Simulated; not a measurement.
A set of 12 reactions (ligand exchange), with CCSD(T)/CBS values in kJ/mol:

```tsv
reaction	ΔE
`O/C=N/[SiH3]` + `[AsH3]` → `[SiH3][AsH2]` + `N=CO`	16.4
`BC1=CB1` + `O[SiH](S)Cl` → `BO[SiH](S)Cl` + `B1C=C1`	-75.5
`C#[C][GeH2][SiH3]` + `N[AsH2]` → `N[AsH][SiH3]` + `C#[C][GeH3]`	-6.9
`F[SiH2][O][GeH3]` + `BN` → `B[NH][GeH3]` + `O[SiH2]F`	37.4
`[GeH3]/[N]=C1\O[SiH2]1` + `NB(O)F` → `OB(F)[NH][GeH3]` + `N=C1O[SiH2]1`	-1.8
`[CH3][Al]([Cl])[BH]S` + CH₃NH₂ → `CNBS` + `[CH3][AlH][Cl]`	-137.0
`F[Si](F)([SiH3])Cl` + NH₃ → `N[Si](F)([SiH3])Cl` + H–F	80.2
`C[N](C)[Ti]([OH])([N](C)C)[N](C)C` + H–F → `C[N](C)[Ti]([F])([N](C)C)[N](C)C` + H₂O	-57.9
`[NH2][Zn][O][SiH3]` + PH₃ → `[SiH3]P` + `[NH2][Zn][OH]`	89.4
`[NH2][Zn][O][SiH3]` + `CS[SiH2]O` → `CS[SiH2]O[SiH3]` + `[NH2][Zn][OH]`	4.7
`C[SiH](O)O[SiH2]O` + `PS` → `O[SiH2]PS` + `C[SiH](O)O`	107.1
`CB[Si](F)(F)F` + `BS` → `BSBC` + `F[SiH](F)F`	-93.5
```

Computed with an electronic-structure code on PBE0-D4/def2-TZVP structures; ΔE is electronic, products minus reactants. CBS: MP2 limit from def2 TZ/QZ plus the TZ coupled-cluster correction, frozen cores. This one scheme is used for every species. Double bonds are as drawn, so ΔE can hold a change between cis and trans. DFT in def2-TZVPP. B3LYP here is the variant with VWN-RPA as its local correlation; programs differ in this. For As, Ge, Ti outer-core shells are correlated without core-valence functions, which leaves a few kJ/mol of doubt a bond. Scalar relativity is left out up to krypton. One conformer a species, not always the lowest.

Give the mean, mean absolute and largest difference (level minus CCSD(T)/CBS, kJ/mol) for: PBE-D4, r2SCAN-D4, PBE0-D4, B3LYP-D4, ωB97M-V, B2PLYP, r2SCAN, PBE0, SCS-MP2/def2-TZVPP, CCSD(T)/def2-TZVPP, HF/def2-QZVPP, SCS-MP2/def2-QZVPP, HF/CBS(def2), CCSD/CBS(def2). (Estimate.)

The program gave:
| level | mean | mean absolute | largest |
| --- | --- | --- | --- |
| PBE-D4 | -1.9 | 9.2 | -24.3 |
| r2SCAN-D4 | 0.5 | 4.8 | 15.0 |
| PBE0-D4 | -1.5 | 5.5 | -14.4 |
| B3LYP-D4 | 0.6 | 3.7 | 8.7 |
| ωB97M-V | 0.2 | 3.0 | -7.6 |
| B2PLYP | 1.1 | 4.3 | -7.7 |
| r2SCAN | 0.5 | 5.1 | 15.4 |
| PBE0 | -1.2 | 5.8 | -14.0 |
| SCS-MP2/def2-TZVPP | 1.0 | 5.3 | 11.5 |
| CCSD(T)/def2-TZVPP | 0.9 | 1.8 | 4.1 |
| HF/def2-QZVPP | 3.4 | 16.1 | -45.0 |
| SCS-MP2/def2-QZVPP | 0.5 | 4.9 | 9.5 |
| HF/CBS(def2) | 3.4 | 16.2 | -45.0 |
| CCSD/CBS(def2) | 0.3 | 2.3 | -7.1 |

The largest T1 diagnostic in the set is 0.022, for `C[N](C)[Ti]([OH])([N](C)C)[N](C)C` (customary mark 0.02).

CCSD(T)/CBS is a level of theory with its own doubt, and the functionals carry their triple-zeta basis error, so these figures describe this set and don't rank the functionals.

Wall times of runs on species here (2 to 30 atoms): PBE-D4/def2-TZVPP single point (45 runs), 0.2 to 4.4 s each on 2 to 11 threads, plus one NVIDIA H100 GPU for 3 of the runs; r2SCAN-D4/def2-TZVPP single point (45 runs), 0.45 to 9 s each on 2 to 11 threads, plus one NVIDIA H100 GPU for 3 of the runs; CCSD(T)/def2-QZVPP single point (11 runs), 0.75 s to 9.2 min each on 2 threads, plus one NVIDIA H100 GPU for one of the runs; PBE0-D4/def2-TZVP vibrational analysis (38 runs), 0.8 s to 4.2 min each on 2 to 4 threads. They ran on various AMD EPYC, Arm Neoverse and Intel Xeon processors (where recorded). Some hosts and some GPUs were shared, and the program was a development build.
